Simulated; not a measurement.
Reactions of `O[SiH](O)N[SiH2]F`.

Computed with an electronic-structure code on PBE0-D4/def2-TZVP structures; ΔE is electronic, products minus reactants. CCSD(T)/CBS adds triple-zeta CCSD(T) − MP2 to the extrapolated MP2 energy (def2 sets, frozen cores). This one scheme is used for every species. Functionals use def2-TZVPP. B3LYP here is the variant with VWN-RPA as its local correlation; programs differ in this. Each species was taken in one conformer, which may not be the lowest.

```json
{"reaction": "`O[SiH](O)N[SiH2]F` + `BC[SiH2]O` → `BC[SiH2]F` + `O[SiH2]N[SiH](O)O`", "CCSD(T)/CBS(def2) (kJ/mol)": "-4"}
{"reaction": "`O[SiH](O)N[SiH2]F` + `O[SiH](F)F` → `O[SiH](O)O[SiH](F)F` + `N[SiH2]F`", "CCSD(T)/CBS(def2) (kJ/mol)": "?"}
{"reaction": "`O[SiH](O)N[SiH2]F` + `F[SiH](F)N[SiH](Cl)Cl` → `O[SiH](O)N[SiH](Cl)Cl` + `F[SiH2]N[SiH](F)F`", "CCSD(T)/CBS(def2) (kJ/mol)": "-3"}
{"reaction": "`O[SiH](O)N[SiH2]F` + CH₄ → `C[SiH2]N[SiH](O)O` + H–F", "CCSD(T)/CBS(def2) (kJ/mol)": "?"}
{"reaction": "`O[SiH](O)N[SiH2]F` + `O[SiH2][NH][AlH2]` → `F[SiH2][NH][AlH2]` + `O[SiH2]N[SiH](O)O`", "CCSD(T)/CBS(def2) (kJ/mol)": "-8"}
{"reaction": "`O[SiH](O)N[SiH2]F` + `O[SiH](O)F` → `O[SiH](O)O[SiH](O)F` + `N[SiH2]F`", "CCSD(T)/CBS(def2) (kJ/mol)": "-60"}
{"reaction": "`O[SiH](O)N[SiH2]F` → `N[SiH2]F` + `O[Si]O`", "CCSD(T)/CBS(def2) (kJ/mol)": "212"}
```

**Question.** Fill in the missing values. (Estimate.)

**Answer.** The program gave: `O[SiH](O)N[SiH2]F` + `O[SiH](F)F` → `O[SiH](O)O[SiH](F)F` + `N[SiH2]F`: -58.7 kJ/mol; `O[SiH](O)N[SiH2]F` + CH₄ → `C[SiH2]N[SiH](O)O` + H–F: +155.3 kJ/mol.

Largest T1 diagnostic: 0.015, for `O[Si]O`.

Wall times of runs on species here (2 to 15 atoms): PBE0-D4/def2-TZVPP single point (18 runs), 0.15 to 14 s each on 2 to 4 threads, plus one NVIDIA H100 GPU for 7 of the runs; PBE0-D4/def2-TZVP vibrational analysis (12 runs), 1.2 s to 2.6 min each on 2 to 4 threads, plus one NVIDIA H100 GPU for one of the runs. They ran on various AMD EPYC and Arm Neoverse processors (where recorded). Some hosts and some GPUs were shared with other jobs. The program was a development build.
